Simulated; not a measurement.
Rn II, 85 electrons, occupied as [Xe] 4f14 5d10 6s1.5 6p5.5 (fractional occupations, a model configuration).

All-electron calculation, Dirac Kohn-Sham, PBE, spin-unpolarised, spherical densities, finite nucleus; open shells are shared between the two j in proportion to 2j + 1; Fermi nuclear charge, rms radius 5.6915 fm. Program: a radial shooting solver on a logarithmic mesh with Libxc functionals.

Energy parts (eV):
| part | energy |
|---|---|
| total | -642495.74 |
| kinetic | 761074.94 |
| electron-nucleus | -1635928.39 |
| Hartree | 243893.18 |
| exchange-correlation | -11535.47 |

Orbitals (lengths in bohr, moments of r in powers of bohr; <r^-3> diverges for s and p1/2; r(max) is where P^2 peaks; r(90%) holds 90 % of the orbital's charge):
| orbital | occ. | eigenvalue (eV) | <r> | <r^-3> | r(90%) | r(max) | small-component weight |
|---|---|---|---|---|---|---|---|
| 1s1/2 | 2 | -98365.48 | 0.01505 | - | 0.0277 | 0.009127 | 1.09e-01 |
| 2s1/2 | 2 | -17904.35 | 0.06253 | - | 0.0985 | 0.05366 | 2.53e-02 |
| 2p1/2 | 2 | -17236.34 | 0.05103 | - | 0.0857 | 0.03889 | 2.55e-02 |
| 2p3/2 | 4 | -14485.90 | 0.06045 | 27700 | 0.0982 | 0.04708 | 2.21e-02 |
| 3s1/2 | 2 | -4398.028 | 0.1626 | - | 0.240 | 0.1511 | 8.60e-03 |
| 3p1/2 | 2 | -4092.725 | 0.1532 | - | 0.231 | 0.1403 | 8.56e-03 |
| 3p3/2 | 4 | -3470.665 | 0.1703 | 6674 | 0.255 | 0.1568 | 7.57e-03 |
| 3d3/2 | 4 | -2971.503 | 0.1475 | 1178 | 0.229 | 0.1212 | 7.46e-03 |
| 3d5/2 | 6 | -2841.251 | 0.1526 | 940.5 | 0.236 | 0.1257 | 7.20e-03 |
| 4s1/2 | 2 | -1055.990 | 0.3565 | - | 0.511 | 0.3381 | 3.03e-03 |
| 4p1/2 | 2 | -920.9925 | 0.3563 | - | 0.517 | 0.3347 | 2.93e-03 |
| 4p3/2 | 4 | -764.6389 | 0.3915 | 1689 | 0.567 | 0.3674 | 2.55e-03 |
| 4d3/2 | 4 | -545.3084 | 0.3924 | 274.6 | 0.583 | 0.3569 | 2.34e-03 |
| 4d5/2 | 6 | -516.1742 | 0.4033 | 213.7 | 0.599 | 0.3666 | 2.25e-03 |
| 4f5/2 | 6 | -229.9078 | 0.4044 | 49.66 | 0.635 | 0.3187 | 1.90e-03 |
| 4f7/2 | 8 | -222.8666 | 0.4102 | 46.83 | 0.643 | 0.3230 | 1.86e-03 |
| 5s1/2 | 2 | -210.7761 | 0.7698 | - | 1.09 | 0.7210 | 8.82e-04 |
| 5p1/2 | 2 | -161.8089 | 0.8114 | - | 1.16 | 0.7492 | 7.93e-04 |
| 5p3/2 | 4 | -129.1242 | 0.8952 | 349.9 | 1.28 | 0.8228 | 6.69e-04 |
| 5d3/2 | 4 | -58.7527 | 1.055 | 42.72 | 1.56 | 0.9203 | 4.83e-04 |
| 5d5/2 | 6 | -54.3154 | 1.090 | 32.63 | 1.61 | 0.9470 | 4.56e-04 |
| 6s1/2 | 1.5 | -31.0511 | 1.835 | - | 2.64 | 1.640 | 1.75e-04 |
| 6p1/2 | 1.83333 | -19.2312 | 2.138 | - | 3.12 | 1.854 | 1.27e-04 |
| 6p3/2 | 3.66667 | -15.2064 | 2.420 | 41.30 | 3.54 | 2.086 | 9.80e-05 |

The highest occupied level is 6p3/2 at -15.206 eV. Summed over all electrons, <r^2> = 65.52 bohr^2, which gives a Langevin (diamagnetic) susceptibility term of -51.9 x 10^-6 cm^3/mol.

Timing: the run behind this took 0.2 s (wall time) on one thread (processor not recorded).
